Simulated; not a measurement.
A geometry optimisation was started from the structure below. C2H8Cl2Si2 (intended: SMILES C[SiH2][Si](C)(Cl)Cl), all coordinates scaled by 1.40.

```xyz
14

C      2.6410     0.7369    -1.0152
Si     1.4586    -1.2957     0.1225
Si    -1.2386    -0.3426     1.3780
C     -2.7611     0.6509    -0.4984
Cl    -2.5888    -2.6194     2.6354
Cl    -0.6993     1.7161     3.3927
H      1.7256     1.3082    -2.1323
H      2.9113     1.8379     0.0463
H      3.9868     0.2718    -1.6348
H      1.0810    -2.7482    -1.2859
H      2.6701    -2.0586     1.6012
H     -2.0459     1.8617    -1.1574
H     -4.1067     1.1179     0.1204
H     -3.0339    -0.4369    -1.5727
```
Charge 0, spin multiplicity 1.

Level of theory: B3LYP (VWN5)-D3(BJ)/def2-TZVP, restricted as run.

After 21 energy evaluations the energy has fallen by 501.5 kcal/mol and the intended bonds are there. Against the start, the newly counted bonds include C1–Si2 (2.61 → 1.88 Å), C1–H7 (1.55 → 1.09 Å), C1–H8 (1.55 → 1.09 Å), C1–H9 (1.55 → 1.09 Å), Si2–Si3 (3.12 → 2.34 Å), Si2–H10 (2.06 → 1.49 Å), Si2–H11 (2.06 → 1.48 Å), Si3–C4 (2.61 → 1.86 Å). The end point (C1): minimum.

Final geometry:
Bond lengths (Å): C1–Si2 1.880, C1–H7 1.092, C1–H8 1.091, C1–H9 1.092, Si2–Si3 2.340, Si2–H10 1.486, Si2–H11 1.483, Si3–C4 1.862, Si3–Cl5 2.075, Si3–Cl6 2.081, C4–H12 1.092, C4–H13 1.091, C4–H14 1.092; angles (°): Si2–C1–H7 111.0, Si2–C1–H8 110.4, Si2–C1–H9 110.8, H7–C1–H8 108.1, H7–C1–H9 108.0, H8–C1–H9 108.3, C1–Si2–Si3 109.9, C1–Si2–H10 110.9, C1–Si2–H11 111.2, Si3–Si2–H10 108.3, Si3–Si2–H11 107.9, H10–Si2–H11 108.6, Si2–Si3–C4 116.1, Si2–Si3–Cl5 109.2, Si2–Si3–Cl6 107.3, C4–Si3–Cl5 108.2, C4–Si3–Cl6 107.8, Cl5–Si3–Cl6 108.0, Si3–C4–H12 110.2, Si3–C4–H13 110.4, Si3–C4–H14 110.2, H12–C4–H13 108.5, H12–C4–H14 108.8, H13–C4–H14 108.6.

Bonds are judged by distance (1.2 times the sum of covalent radii, 1.32 for bridging hydrogen, 1.5 where pieces are held stiffly; atoms across a flat four-ring of two O, N, S or halogen bridges, and doubly bridged s-block atoms, are not joined).
